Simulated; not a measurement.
```yaml
crystal:
  periodic: [false, false, false]
  atoms:
    - {symbol: Li, position_ang: [-1.045118, -1.039142, -3.599424]}
    - {symbol: Br, position_ang: [-1.487160, -1.480788, -1.200989]}
    - {symbol: Li, position_ang: [-1.133432, -1.130337, 1.299772]}
    - {symbol: Br, position_ang: [-1.392374, -1.390563, 3.812715]}
    - {symbol: Br, position_ang: [-1.393734, 1.395164, -3.810630]}
    - {symbol: Li, position_ang: [-1.131740, 1.134512, -1.297997]}
    - {symbol: Br, position_ang: [-1.479968, 1.486063, 1.203444]}
    - {symbol: Li, position_ang: [-1.035784, 1.042573, 3.601134]}
    - {symbol: Br, position_ang: [1.387838, -1.395980, -3.812232]}
    - {symbol: Li, position_ang: [1.129343, -1.134360, -1.299524]}
    - {symbol: Br, position_ang: [1.481770, -1.485963, 1.201106]}
    - {symbol: Li, position_ang: [1.041768, -1.042144, 3.599509]}
    - {symbol: Li, position_ang: [1.039547, 1.038380, -3.601240]}
    - {symbol: Br, position_ang: [1.484854, 1.480972, -1.203593]}
    - {symbol: Li, position_ang: [1.135422, 1.130649, 1.297736]}
    - {symbol: Br, position_ang: [1.398756, 1.390965, 3.810195]}
basis:
  gaussian: {orbitals: def2-SVP}
magnetization: {spin_polarized: true, initial_magnetization: 2}
hamiltonian: {xc: {name: HF}}
correlation: {active_space: {window: {electrons: 40, orbitals: 30}}}
output: {forces: true}
```

```sh
$ dft run in.yaml --threads 4 --pin off --events-out ev --progress --plain --max-ram 6963MiB
```

**Question.** Predict how the program answers.

**Answer.** The input was rejected before any iteration.
```
Error: invalid value for `correlation.active_space`: it starts from restricted Hartree–Fock orbitals; set hamiltonian.xc: hf without magnetization.spin_polarized
```

Timing: the run behind this (16 atoms in its input) lasted 0.05 s of wall time on 4 threads of Arm Neoverse V1. The host was shared, so the time is rough. The program was a development build.
